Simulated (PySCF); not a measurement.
`CS[SiH2]n1ccnc1`. Method: PBE0-D3(BJ)/def2-SVP geometry optimisation, gas phase (PySCF).

```
atom  x, y, z in Å
C1     2.5354    0.0336    0.6797
S2     1.9379   -1.6505    1.0524
Si3    0.3155   -1.7571   -0.3097
N4    -0.8235   -0.4384    0.0490
C5    -1.5461    0.3170   -0.8592
C6    -2.3254    1.1629   -0.1134
N7    -2.1100    0.9564    1.2236
C8    -1.2205    0.0031    1.2891
H9     2.9003    0.1065   -0.3542
H10    1.7480    0.7793    0.8559
H11    3.3703    0.2263    1.3659
H12    0.6984   -1.5379   -1.7326
H13   -0.3074   -3.0921   -0.1085
H14   -1.4362    0.1880   -1.9337
H15   -3.0269    1.9152   -0.4725
H16   -0.7985   -0.4165    2.2035
```

Problem. What is the longest distance between nuclei?

Solution. H11···H15, 6.87 Å; the next longest distance is 6.30 Å.

Problem. Work out the bond lengths C1–S2, C1–H10, C1–H11, Si3–N4, N4–C5, N4–C8, C5–C6, C8–H16 in bohr.

Solution. For C1–S2 the difference vector is (-0.5975, -1.6841, 0.3727) Å, of length 1.8254 Å. 1 bohr = 0.529177 Å. C1–S2 3.450; C1–H10 2.076; C1–H11 2.074; Si3–N4 3.362; N4–C5 2.617; N4–C8 2.598; C5–C6 2.590; C8–H16 2.062 bohr.

Problem. How far apart are these pairs, which share no bond: S2···H12, Si3···H15, N4···H10, N4···H15, C5···H9, C6···H14?

Solution. S2···H12 3.050 Å (2 bonds apart); Si3···H15 4.968 Å (4 bonds apart); N4···H10 2.957 Å (4 bonds apart); N4···H15 3.266 Å (3 bonds apart); C5···H9 4.480 Å (5 bonds apart); C6···H14 2.248 Å (2 bonds apart).

Problem. Where is the centre of mass (commonest isotopes), and what is the radius of gyration?

Solution. Mass 144.018 u; centre at (0.015, -0.544, 0.379) Å; Rg = √(Σ m r²/M) = 2.184 Å. As Ia + Ib + Ic = 2 Σ m r², the three principal moments sum to 1373.6 u·Å².

Problem. What is the repulsion energy of the bare nuclei, Σ ZA·ZB/RAB?

Solution. 509.60 Eh over 120 pairs, with full nuclear charges and distances in bohr; the largest single term is 55.89 Eh (S2 with Si3).

Problem. Write the matrix of distances between heavy atoms (Å, lower triangle).

Solution. 
```
C1    0.000
S2    1.825  0.000
Si3   3.019  2.121  0.000
N4    3.450  3.178  1.779  0.000
C5    4.371  4.434  2.841  1.385  0.000
C6    5.053  5.239  3.942  2.201  1.371  0.000
N7    4.767  4.818  3.949  2.232  2.251  1.370  0.000
C8    3.805  3.573  2.831  1.375  2.195  2.129  1.305  0.000
```

Not checked by PBE0-D3(BJ)/def2-SVP frequencies. The numbers are those of one conformer.

The PBE0-D3(BJ)/def2-SVP geometry optimisation behind this (16 atoms in its input) took 2.2 min of wall time on one thread (processor not recorded).
